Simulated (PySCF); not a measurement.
**Two-component Hartree-Fock for Cf⁵⁷⁺ (californium, charge +57)**

Start: [Kr] 4d5; 4d3/2 filled at m_j = -3/2, -1/2, +1/2, +3/2; 4d5/2 filled at m_j = +5/2. Calculated with PySCF 2.14 in an uncontracted even-tempered set (16 s from 9.6 bohr⁻², ratio 2.8; 14 p from 12 bohr⁻², ratio 2.8; 9 d from 12 bohr⁻², ratio 2.8; 3 f from 48 bohr⁻², ratio 3): generalised Hartree-Fock with the X2C-1e Hamiltonian and a Gaussian nucleus; one run each with spin-orbit coupling (SO) switched off, then screened by Boettger's factors.

```csv
spinor shell,electrons,"ε, spin-free (eV)","ε, screened SO (eV)",weight of nominal j (screened SO),"rms radius, screened SO (bohr)"
1s1/2,2,-139014.1,-138888.5,1.000,0.0138
2s1/2,2,-29377.0,-29333.5,1.000,0.0561
2p1/2,2,-24505.4,-28440.7,1.000,0.0467
2p3/2,4,-24505.4,-23169.3,1.000,0.0570
3s1/2,2,-9906.0,-9889.3,1.000,0.142
3p1/2,2,-8543.4,-9490.0,1.000,0.134
3p3/2,4,-8543.4,-8205.8,1.000,0.154
3d3/2,4,-7463.5,-7611.7,1.000,0.133
3d5/2,6,-7463.5,-7350.8,1.000,0.138
4s1/2,2,-4525.2,-4518.6,1.000,0.297
4p1/2,2,-4030.4,-4356.0,1.000,0.290
4d3/2,4,-3630.5,-3667.8,0.999,0.305
4d5/2,1,-3630.5,-3581.6,1.000,0.314
```

Task: Where does 4p3/2 lie, and what is the 4p spin-orbit splitting (screened SO)?

Result: At -3911.1 eV, 444.91 eV above 4p1/2.

| quantity | spin-free | screened SO |
| --- | --- | --- |
| E (hartree) | -30380.68242 | -30519.12108 |
| M_J | 5/2 | 5/2 |
| ⟨J²⟩ | 8.750 | 8.752 |
| ⟨L²⟩ | 0.000 | 7.352 |
| ⟨S²⟩ | 8.750 | 2.808 |

Each row is a mean over spinors that exchange with the open shell spreads, by up to 21.551 eV (4p3/2).

Breit and QED terms are absent; they matter most for the inner s and p1/2 levels.

Densities and radii are taken from the X2C orbitals without a picture-change correction, which distorts them close to the nucleus.

Without spin-orbit coupling the j labels of p, d and f shells carry no meaning; the spin-free column gives the mean over the occupied spinors of each nl shell.

Of two timed runs behind this, the shorter took 11 s of wall time and the longer 26 s, on one thread of Arm Neoverse N1. The hosts were shared, so the times are rough. Work shared with other runs, such as the integrals, isn't counted.
